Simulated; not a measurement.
System: CH$_{5}$OSi, charge 0, doublet. CH5OSi (SMILES OC[SiH2], doublet).
B3LYP-D3(BJ)/def2-TZVP minimum from the program:
```xyz
8

Si     1.0865    -0.3229    -0.2806
C     -0.7478     0.1651    -0.3358
O     -1.1552     0.5813     0.9685
H      1.3124    -1.4561     0.6537
H      1.5184    -0.6971    -1.6547
H     -0.8917     0.9584    -1.0801
H     -1.3241    -0.7075    -0.6767
H     -2.0968     0.7823     0.9522
```
Charge 0, spin multiplicity 2.

Total energies in hartree. UHF or UKS for unpaired electrons; spin-orbit terms are left out. Correlated methods leave the cores frozen. No relativity. Where a partner has so few electrons that a lower coupled-cluster level is exact, that level stands in.

```tsv
species	HF/cc-pV(T+d)Z	CCSD(T)/cc-pV(T+d)Z	HF/cc-pV(Q+d)Z	CCSD(T)/cc-pV(Q+d)Z	CCSD(T)/cc-pV(D+d)Z	CCSDT(Q)/cc-pV(D+d)Z
1: CH5OSi (SMILES OC[SiH2], doublet)	-404.57351	-405.14988	-404.58605	-405.19773	-404.98920	-404.99108
2: Si (triplet)	-288.85649	-288.93344	-288.85845	-288.93781	-288.91643	-288.91690
3: C (triplet)	-37.69157	-37.78076	-37.69331	-37.78654	-37.76038	-37.76071
4: O (triplet)	-74.81176	-74.97396	-74.81729	-74.99357	-74.90995	-74.91013
5: H (doublet)	-0.49981	-0.49981	-0.49995	-0.49995	-0.49928	-0.49928
```

Task: Work out the atomisation energy (electronic, to ground-state atoms) in kJ/mol: take Hartree-Fock from cc-pV(Q+d)Z, extrapolate the CCSD(T) correlation energy as X^-3 (X = 3, 4), and add CCSDT(Q) - CCSD(T) in cc-pV(D+d)Z. 1 hartree = 2625.5 kJ/mol.

Result: 
Species 1: correlation (64·(-0.61168) - 27·(-0.57637))/37 = -0.63745; step -0.00188; E1 = -404.58605 + (-0.63745) + (-0.00188) = -405.22538
Species 2: correlation (64·(-0.07936) - 27·(-0.07695))/37 = -0.08112; step -0.00047; E2 = -288.85845 + (-0.08112) + (-0.00047) = -288.94004
Species 3: correlation (64·(-0.09323) - 27·(-0.08919))/37 = -0.09618; step -0.00033; E3 = -37.69331 + (-0.09618) + (-0.00033) = -37.78982
Species 4: correlation (64·(-0.17628) - 27·(-0.16220))/37 = -0.18655; step -0.00018; E4 = -74.81729 + (-0.18655) + (-0.00018) = -75.00402
Species 5: correlation (64·(0.00000) - 27·(0.00000))/37 = 0.00000; step +0.00000; E5 = -0.49995 + (0.00000) + (+0.00000) = -0.49995
-1·E1 +1·E2 +1·E3 +1·E4 +5·E5 = 0.99175 hartree = 2603.8 kJ/mol.
